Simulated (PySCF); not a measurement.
PySCF was given this input:
```python
from pyscf import gto, scf, dft

mol = gto.M(
    atom='''
O    -0.620501    1.342333   -0.067053
S    -0.135442   -0.027768    0.021317
O     0.021780   -0.491651    1.393266
O    -0.779679   -0.963804   -0.872658
O     1.436868    0.084966   -0.519128
H     1.699324    0.669532    0.183505
''',
    basis='6-311g**',
    charge=-1,
    spin=0,
    verbose=3,
)

mf = dft.RKS(mol)
mf.xc = 'wb97m_v'
mf = mf.density_fit(auxbasis='def2-universal-jkfit')
mf.kernel()
```

Give the total energy at the level PySCF with DF-WB97M-V/6-311G**.

-699.7040 Eh

What Mulliken (on the basis functions themselves) charges in atom order does DF-WB97M-V/6-311G** give?

O1 -0.61, S2 1.04, O3 -0.61, O4 -0.57, O5 -0.48, H6 0.23

Estimate the HOMO energy that DF-WB97M-V/6-311G** returns for this input.

-4.55 eV

What HOMO-LUMO gap does DF-WB97M-V/6-311G** give?

12.05 eV. The LUMO of this anion lies above zero, so it is unbound, and the gap depends strongly on the basis, which has no diffuse functions here.

Give the number of basis functions at the level DF-WB97M-V/6-311G**.

104
